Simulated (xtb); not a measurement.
Someone meant to run xtb 6.7.1 with GFN2-xTB with ALPB(water) on H$_{5}$OSi$_{2}$, doublet, geometry from GFN2-xTB.

The xtb input:
```
$ xtb mol.xyz --gfn 2 --chrg 0 --uhf 1 --alpb water --json

# file mol.xyz
8

Si    1.54379394   -0.43422342    0.39501136
O    -0.03710541   -0.09917460    0.23599515
Si   -1.43565834    0.41521007   -0.39304454
Hh     1.90743865   -1.40401670   -0.62842337
H     2.27646043    0.82369731    0.36453240
H    -1.24322432    1.78997057   -0.85374532
H    -1.76684789   -0.47438927   -1.50486579
H    -2.39088219    0.32432197    0.70700531
```

The log (banner, timings and long lists left out):

```
########################################################################
[ERROR] Program stopped due to fatal error
-2- reading geometry input 'mol.xyz' failed
-1- Error: Cannot map symbol to atomic number
 --> mol.xyz:6:1-2
  |
6 | Hh     1.90743865   -1.40401670   -0.62842337
  | ^^ unknown element
  |
########################################################################
```

Find the mistake and give the fix.

The element symbol of atom 4 was typed as Hh. The program stops before any SCF cycle: `-1- Error: Cannot map symbol to atomic number`. Mend: type H.
```diff
-Hh     1.90743865   -1.40401670   -0.62842337
+H      1.90743865    -1.40401670    -0.62842337
```
The mended run converges to -10.11561 Eh.
